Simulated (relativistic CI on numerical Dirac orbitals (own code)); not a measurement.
Md XC: computed level list

Calculated at this level of theory: Dirac-Coulomb-Breit CI, KLI orbitals optimised for each configuration, QED by a radiative potential, unscaled Slater integrals (own radial code, finite nucleus).

CI space (outside the closed core [Ne]): 3s², 3s3p, 3p², 3s3d, 3d², 3p3d, 3p4s, 3s4s, 3d4s, 3s4p, 3s4d, 3s4f, 3s5s, 3s5p, 4s², 3s5d. Levels of other configurations are missing.

```csv
No.,Configuration,Term,J,E (eV),%,Next component (%),Landé g
1,3s²,¹S,0,0.00,99,,
2,3s3p,³P°,0,237.89,100,,
3,3s3p,³P°,1,263.18,69,31 ¹P°,1.303
4,3p²,³P,0,561.57,67,32 ¹S,
5,3s3p,³P°,2,1966.78,100,,1.469
6,3s3p,¹P°,1,2022.41,68,31 ³P°,1.131
7,3p²,¹D,2,2253.93,42,21 ³P,1.106
8,3p²,³P,1,2266.86,99,1 3s3d ³D,1.463
9,3s3d,³D,1,2283.19,99,1 3p² ³P,0.487
10,3s3d,³D,2,2316.79,46,23 3p² ¹D,1.108
11,3p3d,³F°,2,2535.80,75,20 ¹D°,0.734
12,3p3d,³D°,1,2593.49,51,32 ¹P°,0.806
13,3s3d,³D,3,2628.91,100,,1.305
14,3s3d,¹D,2,2654.03,65,34 ³D,1.036
15,3p3d,³P°,2,2913.77,48,35 ³D°,1.264
16,3p3d,³F°,3,2919.72,47,31 ¹F°,1.084
17,3p²,³P,2,4005.31,66,34 ¹D,1.302
18,3p²,¹S,0,4035.31,67,33 ³P,
19,3p3d,³D°,2,4288.20,53,22 ¹D°,1.030
20,3p3d,³F°,3,4302.09,52,38 ¹F°,1.048
21,3p3d,³P°,1,4303.41,56,39 ³D°,1.056
22,3p3d,³P°,0,4303.60,100,,
23,3d²,³F,2,4588.22,69,26 ¹D,0.761
24,3p3d,³F°,4,4617.35,100,,1.223
25,3d²,³P,0,4630.05,64,36 ¹S,
26,3p3d,¹D°,2,4634.26,44,44 ³P°,1.196
27,3p3d,³D°,3,4659.76,68,31 ¹F°,1.201
28,3p3d,¹P°,1,4679.39,62,28 ³P°,1.061
29,3d²,³F,3,4928.09,100,,1.057
30,3d²,³P,2,4945.27,50,26 ¹D,1.145
```

Energies count from the lowest computed level; ° marks odd parity.

The mean weight of the leading LS term, summed over parents, in these 30 levels is 71 %, and that of the leading jj configuration (from the same eigenvectors) 97 %, so jj coupling describes them better and the LS labels are nominal.

At this charge energies of transitions that change n are usually good to better than 1 %, and those within a shell (Δn = 0) to a few per cent.

LS names give the leading component of a level, which can be under half, so a name can repeat, a term be missing and a line seem to break the LS rules.

Timing: the run behind this took 1.1 s on one thread (processor not recorded).
